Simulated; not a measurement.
BH7SeSi2 (`B[Se][SiH2][SiH3]`). The species carries charge 0 and has multiplicity 1.

Z-matrix (Å, degrees):
```
Si
Se 1 2.304
Si 1 2.336 2 109.0
H 1 1.487 2 106.3 3 119.9
H 1 1.486 2 109.0 3 -122.9
B 2 1.908 1 98.0 3 66.8
H 3 1.487 1 108.8 2 61.2
H 3 1.486 1 109.3 2 -58.0
H 3 1.488 1 111.1 2 -178.6
H 6 1.192 2 121.1 1 0.2
H 6 1.191 2 116.5 1 -180.0
```

Problem. What are the harmonic wavenumbers in cm⁻¹ at PBE0-D4/def2-TZVP (finite differences of forces, unscaled)? (Estimate.)

Solution. The program gave: 54, 91, 104, 157, 344, 359, 370, 449, 510, 555, 679, 691, 741, 783, 869, 917, 924, 934, 938, 1181, 2211, 2219, 2226, 2229, 2237, 2601, 2710.

Problem. Is this a minimum?

Solution. Yes, all 27 modes are real.

Problem. Give the ideal-gas thermochemistry at 298.15 K and 1 bar (rigid rotor, harmonic oscillator; point group C1, symmetry number 1).

Solution. Zero-point energy 168.0 kJ/mol; H(298) − E = 192.0 kJ/mol; entropy 379.3 J/(mol·K), of which translation 171.6, rotation 117.9, vibration 89.8; G(298) − E = 78.9 kJ/mol. Modes under 100 cm⁻¹ are hindered rotations or soft bends, so the harmonic entropy is rough.

Problem. And at 400, 500, 600, 800 and 1000 K?

Solution. 
```json
{"T (K)": "400", "H − E (kJ/mol)": "205.9", "S (J/mol/K)": "419.3", "G − E (kJ/mol)": "38.2"}
{"T (K)": "500", "H − E (kJ/mol)": "221.5", "S (J/mol/K)": "454.2", "G − E (kJ/mol)": "-5.5"}
{"T (K)": "600", "H − E (kJ/mol)": "238.6", "S (J/mol/K)": "485.3", "G − E (kJ/mol)": "-52.5"}
{"T (K)": "800", "H − E (kJ/mol)": "276.3", "S (J/mol/K)": "539.3", "G − E (kJ/mol)": "-155.2"}
{"T (K)": "1000", "H − E (kJ/mol)": "317.4", "S (J/mol/K)": "585.1", "G − E (kJ/mol)": "-267.7"}
```

Wall-clock times of runs on this molecule (11 atoms): PBE0-D4/def2-TZVP relaxation, 14 s; PBE0-D4/def2-TZVP vibrational analysis, 2.1 min. They ran on 4 threads of Intel Xeon 6975P-C. The hosts were shared with other jobs. The program was a development build.
